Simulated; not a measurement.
Values are calculated unless marked as measured or tabulated.
Bh2+, 105 electrons, occupied as [Rn] 5f14 6d4 7s1. Code: a radial shooting solver on a logarithmic mesh with Libxc functionals. Model: Dirac Kohn-Sham, PBE, spin-unpolarised, spherical densities, point nucleus; open shells fill j = l - 1/2 first.

Normalised radial functions P(r) = r R(r) (large component), r in bohr:

| r | 5f7/2 | 7s1/2 | 6d5/2 |
|---|---|---|---|
| 0.0005477 | 0.0000 | 0.0339 | 0.0000 |
| 0.0007482 | 0.0000 | 0.0399 | 0.0000 |
| 0.001022 | 0.0000 | 0.0464 | 0.0000 |
| 0.001397 | 0.0000 | 0.0532 | 0.0000 |
| 0.001893 | 0.0000 | 0.0593 | 0.0001 |
| 0.002586 | 0.0000 | 0.0640 | 0.0001 |
| 0.003532 | 0.0000 | 0.0654 | 0.0003 |
| 0.004787 | 0.0000 | 0.0614 | 0.0008 |
| 0.00654 | 0.0001 | 0.0488 | 0.0019 |
| 0.008935 | 0.0002 | 0.0251 | 0.0042 |
| 0.01221 | 0.0007 | -0.0103 | 0.0093 |
| 0.01654 | 0.0021 | -0.0512 | 0.0192 |
| 0.0226 | 0.0062 | -0.0860 | 0.0384 |
| 0.03088 | 0.0172 | -0.0899 | 0.0709 |
| 0.04218 | 0.0448 | -0.0405 | 0.1168 |
| 0.05717 | 0.1047 | 0.0520 | 0.1620 |
| 0.0781 | 0.2229 | 0.1271 | 0.1726 |
| 0.1067 | 0.4069 | 0.0834 | 0.0963 |
| 0.1458 | 0.6024 | -0.0832 | -0.0751 |
| 0.1975 | 0.6550 | -0.1770 | -0.2262 |
| 0.2699 | 0.3774 | -0.0117 | -0.1751 |
| 0.3687 | -0.2528 | 0.2302 | 0.1171 |
| 0.4997 | -0.9076 | 0.1353 | 0.3527 |
| 0.6826 | -1.2005 | -0.2459 | 0.2138 |
| 0.9326 | -1.0142 | -0.3535 | -0.2454 |
| 1.274 | -0.6146 | 0.0406 | -0.6591 |
| 1.727 | -0.2808 | 0.5440 | -0.7807 |
| 2.359 | -0.0902 | 0.7395 | -0.6301 |
| 3.223 | -0.0190 | 0.5432 | -0.3597 |
| 4.403 | -0.0022 | 0.2337 | -0.1377 |
| 5.967 | -0.0001 | 0.0557 | -0.0322 |
| 8.152 | 0.0000 | 0.0057 | -0.0035 |

5f7/2: eigenvalue -51.427 eV, 1 radial node at r = 0.330 bohr, <r> = 0.844 bohr, 90 % of the charge inside 1.30 bohr. 7s1/2: eigenvalue -22.531 eV, 6 radial nodes at r = 0.0112, 0.0487, 0.126, 0.273, 0.562, 1.24 bohr, <r> = 2.59 bohr, 90 % of the charge inside 3.70 bohr. 6d5/2 (empty): eigenvalue -20.240 eV, 3 radial nodes at r = 0.129, 0.331, 0.799 bohr, <r> = 2.05 bohr, 90 % of the charge inside 3.08 bohr.

Timing: the calculation behind this took 0.26 s (wall time) on one thread (processor not recorded).
